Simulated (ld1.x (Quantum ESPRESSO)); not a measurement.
**uranium: PAW pseudisation with PBE, scalar-relativistic reference atom.**

```json
{"Element": "uranium", "Generator": "ld1.x (Quantum ESPRESSO) 7.5", "Type": "PAW", "Functional": "PBE", "Relativity": "scalar-relativistic", "Frozen core": "[Xe] 4f14", "Valence charge": "24", "Reference configuration": "5d10 5f3 6s2 6p6 6d1 7s2 7p0", "Partial waves": "6s (bound): rcut 2.50, rcutus 2.64 bohr; 7s (bound): rcut 2.50, rcutus 2.64 bohr; 6p (bound): rcut 3.55, rcutus 3.85 bohr; 7p (bound, empty): rcut 3.55, rcutus 3.85 bohr; 5d (bound): rcut 1.20, rcutus 1.60 bohr; 6d (bound): rcut 1.20, rcutus 1.60 bohr; 5f (bound): rcut 1.40, rcutus 1.65 bohr; 5f channel at 3.15 Ry: rcut 1.40, rcutus 1.65 bohr", "Local potential": "all-electron potential smoothed inside 1.25 bohr (lloc = -1)", "Core correction": "Bessel-smoothed model core inside 1.30 bohr", "Augmentation charge": "BESSEL, radius 0.90 bohr"}
```

Poles of the logarithmic derivatives, all-electron (AE) and pseudo (PS). Narrow ghost or core levels that the grid stepped over were put in at their known energies. s: poles at 0.4, 3.9 (AE) and 0.4, 4.4 (PS) Ry. p: poles at -1.7, 1.3 (AE) and -4.4, -1.7, 1.2, 3.9 (PS) Ry. d: poles at 0.1, 2.7 (AE) and 0.1, 2.7 (PS) Ry. f: poles at -0.2, 1.9 (AE) and -0.2, 1.8, 4.5 (PS) Ry. Test radius 4.20 bohr.

* Ghost test: ghost state, extra bound levels that the all-electron valence spectrum of the same l lacks: p at -59.2 eV (s, f not tested); a true bound ghost makes a file unfit for plane-wave use (spherical-Bessel basis up to 400 Ry, 20 bohr box)
* Configuration tests: test run stopped at test 2 of 7 (negative rho), 1 before it not solved; not counted: 5d10 5f3 6s2 6p6 6d1 7s1 7p0 (pseudo-atom not self-consistent, printed error -468 meV)
* Lowest eigenvalue of the overlap operator: -0.20 (f channel); it is negative, so in a basis up to 400 Ry S is not positive definite and the file is unfit for use

Note: ghost state, extra bound levels that the all-electron valence spectrum of the same l lacks: p at -59.2 eV (s, f not tested). A true bound ghost makes a file unfit for plane-wave use. Its overlap operator is not positive definite in a basis up to 400 Ry (lowest eigenvalue s -0.02, f -0.20), so the file is unfit for use: the generalised eigenproblem breaks down once the basis is large enough, and its test numbers describe a broken file.

Cost: the run behind this took 3.4 s on one thread (processor not recorded).
